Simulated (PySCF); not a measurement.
C5H5, charge +1, singlet, geometry from GFN2-xTB (a state made from the parent by changing its charge), with bond 9-4 at 2.0 times its length; DF-CAMB3LYP/pcseg-1 (PySCF).

The PySCF input:
```python
from pyscf import gto, scf, dft

mol = gto.M(
    atom='''
C     0.500745    0.818192   -0.329882
C    -0.705862    1.170094   -0.088733
C    -1.009651   -0.279132    0.338490
C     0.262979   -1.107492    0.193110
C     1.271335   -0.335880   -0.262403
H    -1.359705    2.012629   -0.113411
H    -1.348749   -0.270467    1.378817
H    -1.802422   -0.671869   -0.305416
H     0.322666   -3.203402    0.676549
H     2.300774   -0.509533   -0.498311
''',
    basis='pcseg-1',
    charge=1,
    spin=0,
    verbose=4,
)

mf = dft.RKS(mol)
mf.xc = 'camb3lyp'
mf.init_guess = 'huckel'
mf = mf.density_fit(auxbasis='def2-universal-jkfit')
mf.kernel()
```

**Question.** Write the output that PySCF gives for this input, abridged.

**Answer.** 
```
PySCF version 2.14.0

[INPUT] verbose = 4
[INPUT] num. atoms = 10
[INPUT] num. electrons = 34
[INPUT] charge = 1
[INPUT] spin (= nelec alpha-beta = 2S) = 0
[INPUT] symmetry False subgroup None
[INPUT] Mole.unit = angstrom
[INPUT] Symbol           X                Y                Z      unit          X                Y                Z       unit  Magmom
[...]
nuclear repulsion = 147.801945160577
number of shells = 25
number of NR pGTOs = 160
number of NR cGTOs = 95
basis = pcseg-1
ecp = {}

******** <class 'pyscf.df.df_jk.DFRKS'> ********
method = DFRKS
initial guess = huckel
damping factor = 0
level_shift factor = 0
DIIS = <class 'pyscf.scf.diis.CDIIS'>
diis_start_cycle = 1
diis_space = 8
diis_damp = 0
SCF conv_tol = 1e-09
SCF conv_tol_grad = None
SCF max_cycles = 50
direct_scf = False
XC library pyscf.dft.libxc version 7.1.2
    S. Lehtola, C. Steigemann, M. J. T. Oliveira, and M. A. L. Marques,  SoftwareX 7, 1–5 (2018)
XC functionals = camb3lyp
    T. Yanai, D. P. Tew, and N. C. Handy,  Chem. Phys. Lett. 393, 51 (2004)
radial grids:
    Treutler-Ahlrichs [JCP 102, 346 (1995); DOI:10.1063/1.469408] (M4) radial grids

becke partition: Becke, JCP 88, 2547 (1988); DOI:10.1063/1.454033
pruning grids: <function nwchem_prune>
grids dens level: 3
symmetrized grids: False
atomic radii adjust function: <function treutler_atomic_radii_adjust>
small_rho_cutoff = 0
Set gradient conv threshold to 3.16228e-05
Initial guess from on-the-fly Huckel, doi:10.1021/acs.jctc.8b01089.
Spherically averaged atomic HF for {'H', 'C'}

******** <class 'pyscf.scf.atom_hf.AtomSphAverageRHF'> ********
method = AtomSphAverageRHF
initial guess = minao
damping factor = 0
level_shift factor = 0
DIIS = <class 'pyscf.scf.diis.CDIIS'>
diis_start_cycle = 1
diis_space = 8
diis_damp = 0
SCF conv_tol = 1e-09
SCF conv_tol_grad = None
SCF max_cycles = 50
direct_scf = True
direct_scf_tol = 1e-13
atom = C
Set gradient conv threshold to 3.16228e-05
Initial guess from minao.
init E= -37.2553306977139
cycle= 1 E= -37.3113501581496  delta_E= -0.056  |g|=    0  |ddm|= 0.465
cycle= 2 E= -37.3176499448015  delta_E= -0.0063  |g|=    0  |ddm|= 0.207
cycle= 3 E= -37.318519164585  delta_E= -0.000869  |g|=    0  |ddm|= 0.0474
cycle= 4 E= -37.318528820244  delta_E= -9.66e-06  |g|=    0  |ddm|= 0.00923
cycle= 5 E= -37.3185288206778  delta_E= -4.34e-10  |g|=    0  |ddm|= 5.54e-05
Extra cycle  E= -37.318528820682  delta_E= -4.22e-12  |g|=    0  |ddm|= 5.9e-06
Atomic HF for atom  C  converged. SCF energy = -37.318528820682

******** 1 electron system ********
Atomic HF for atom  H  converged. SCF energy = -0.498590210892606

[...]
tot grids = 119632
******** <class 'pyscf.df.df.DF'> ********
auxbasis = def2-universal-jkfit
Create RSH-DF object <pyscf.df.df.DF object> for omega=0.33
******** <class 'pyscf.df.df.DF'> ********
auxbasis = auxmol.basis = def2-universal-jkfit
init E= -189.452086825508
[...]
cycle= 1 E= -189.892270702948  delta_E= -0.44  |g|= 2.95  |ddm|= 4.47
[...]
cycle= 2 E= -182.574335178701  delta_E= 7.32  |g|=  5.3  |ddm|= 21.4
[...]
cycle= 3 E= -192.401221261031  delta_E= -9.83  |g|= 1.06  |ddm|= 21.2
[...]
cycle= 4 E= -192.541596453618  delta_E= -0.14  |g|= 0.893  |ddm|= 1.87
[...]
cycle= 5 E= -192.743931218554  delta_E= -0.202  |g|= 0.263  |ddm|= 0.804
[...]
cycle= 6 E= -192.77045904375  delta_E= -0.0265  |g|= 0.139  |ddm|= 0.388
[...]
cycle= 7 E= -192.77662447198  delta_E= -0.00617  |g|= 0.037  |ddm|= 0.212
[...]
cycle= 8 E= -192.777007192861  delta_E= -0.000383  |g|= 0.0178  |ddm|= 0.0475
[...]
cycle= 9 E= -192.777130403984  delta_E= -0.000123  |g|= 0.00678  |ddm|= 0.0269
[...]
cycle= 10 E= -192.777155478143  delta_E= -2.51e-05  |g|= 0.00153  |ddm|= 0.0116
[...]
cycle= 11 E= -192.7771597676  delta_E= -4.29e-06  |g|= 0.000527  |ddm|= 0.00763
[...]
cycle= 12 E= -192.777159899835  delta_E= -1.32e-07  |g|= 0.000278  |ddm|= 0.000937
[...]
cycle= 13 E= -192.777159934409  delta_E= -3.46e-08  |g|= 6.84e-05  |ddm|= 0.00054
[...]
cycle= 14 E= -192.777159937209  delta_E= -2.8e-09  |g|= 2.77e-05  |ddm|= 0.000177
[...]
cycle= 15 E= -192.777159937488  delta_E= -2.79e-10  |g|= 8.37e-06  |ddm|= 3.79e-05
[...]
Extra cycle  E= -192.777159937506  delta_E= -1.8e-11  |g|= 7.4e-06  |ddm|= 1.52e-05
converged SCF energy = -192.777159937506
```
